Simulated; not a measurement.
`CCCC(O)CCC` + H–F → `CCCF` + `CCCCO`  (substitution at a C–C bond)

Computed with an electronic-structure code on PBE0-D4/def2-TZVP structures; ΔE is electronic, products minus reactants. CCSD(T)/CBS adds triple-zeta CCSD(T) − MP2 to the extrapolated MP2 energy (def2 sets, frozen cores). This one scheme is used for every species. Functionals use def2-TZVPP. B3LYP here is the variant with VWN-RPA as its local correlation; programs differ in this. Each species was taken in one conformer, which may not be the lowest.

`CCCC(O)CCC`:

Z-matrix (Å, degrees):
```
C
C 1 1.519
H 1 1.094 2 111.0
H 1 1.092 2 111.6 3 120.2
H 1 1.093 2 111.0 3 -119.5
C 2 1.521 1 112.3 3 59.9
H 2 1.095 1 109.3 3 -62.5
H 2 1.097 1 108.8 3 -178.4
C 6 1.525 2 115.5 1 176.9
H 6 1.095 2 109.1 1 55.5
H 6 1.097 2 109.2 1 -60.6
O 9 1.420 6 111.6 2 -65.7
C 9 1.522 6 113.5 2 61.2
H 9 1.096 6 107.6 2 -179.2
H 12 0.961 9 107.9 6 67.6
C 13 1.519 9 113.4 6 170.4
H 13 1.097 9 108.9 6 47.9
H 13 1.098 9 109.2 6 -67.4
C 16 1.518 13 112.9 9 177.3
H 16 1.096 13 109.0 9 -60.6
H 16 1.094 13 108.9 9 54.7
H 19 1.094 16 111.3 13 59.4
H 19 1.094 16 111.1 13 -60.3
H 19 1.092 16 111.6 13 179.6
```

H–F:

Z-matrix (Å, degrees):
```
F
H 1 0.920
```

`CCCF`:

Cartesian coordinates in Å:
```
C -0.072 1.284 0.058
C 0.363 -0.104 0.494
C -0.223 -1.202 -0.354
F 0.208 -1.081 -1.667
H 0.222 1.477 -0.975
H 0.379 2.055 0.686
H -1.158 1.395 0.123
H 1.454 -0.187 0.469
H 0.060 -0.292 1.531
H -1.318 -1.155 -0.366
H 0.085 -2.190 0.001
```

`CCCCO`:

Z-matrix (Å, degrees):
```
C
C 1 1.519
H 1 1.093 2 111.1
H 1 1.094 2 111.1 3 -119.6
H 1 1.092 2 111.6 3 120.2
C 2 1.520 1 112.9 3 59.6
H 2 1.096 1 109.6 3 -178.2
H 2 1.096 1 109.6 3 -62.3
C 6 1.515 2 112.9 1 179.5
H 6 1.096 2 110.1 1 -58.8
H 6 1.099 2 109.3 1 57.8
O 9 1.412 6 113.3 2 177.4
H 9 1.094 6 110.0 2 59.5
H 9 1.100 6 109.8 2 -57.9
H 12 0.961 9 108.2 6 58.9
```

| level | ΔE (kcal/mol) |
| --- | --- |
| B97M-V | 9.1 |
| B3LYP-D4 | 8.6 |
| CAM-B3LYP-D4 | 8.3 |
| BHLYP | 5.7 |
| RPA@PBE/def2-TZVPP | 10.7 |
| CCSD(T)/def2-SVP | 10.7 |
| HF/def2-TZVPP | 3.2 |
| CCSD(T)/def2-TZVPP | 12.4 |

(1) What does CCSD(T)/CBS give? (Estimate.)

Largest T1 diagnostic among the species: 0.010.

Results:

(1) Computed: +13.2 kcal/mol. The listed levels differ from it by -4.1, -4.6, -4.9, -7.5, -2.5, -2.5, -10.0, -0.8 kcal/mol.

From r2SCAN to r2SCAN0 (25 % exact exchange), in def2-TZVPP and without D4, ΔE moves by +0.9 kcal/mol. In def2-TZVPP, CCSD(T) changes the Hartree–Fock value by +9.2 kcal/mol (the triples alone add +1.1 kcal/mol) and MP2 changes it by +11.8 kcal/mol. The D4 term adds +3.9 kcal/mol with B3LYP and +2.3 kcal/mol with PBE0; it sums over pairs of atoms, weighted by their polarisabilities, and B3LYP, whose exchange is more repulsive, gets the larger term.

CCSD(T)/CBS has its own doubt, a few kJ/mol and more with outer-core shells, so smaller differences from it don't rank the levels.

Wall times of runs on species here (2 to 24 atoms): PBE0-D4/def2-TZVPP single point (4 runs), 0.15 to 6 s each on 2 to 4 threads, plus one NVIDIA H100 GPU for one of the runs; CAM-B3LYP-D4/def2-TZVPP single point (4 runs), 0.2 to 6.5 s each on 2 to 4 threads, plus one NVIDIA H100 GPU for one of the runs; CCSD(T)/def2-SVP single point (4 runs), 0.15 to 11 s each on 2 to 4 threads, plus one NVIDIA H100 GPU for one of the runs; B97M-V/def2-TZVPP single point (4 runs), 0.45 to 11 s each on 2 to 4 threads, plus one NVIDIA H100 GPU for one of the runs; CCSD(T)/def2-TZVPP single point (4 runs), 0.25 s to 16 min each on 2 to 4 threads, plus one NVIDIA H100 GPU for one of the runs; PBE0-D4/def2-TZVP vibrational analysis (3 runs), 1.2 s to 3.7 min each on 2 to 4 threads. They ran on various AMD EPYC, Arm Neoverse and Intel Xeon processors (where recorded). Some hosts and some GPUs were shared with other jobs. The program was a development build.
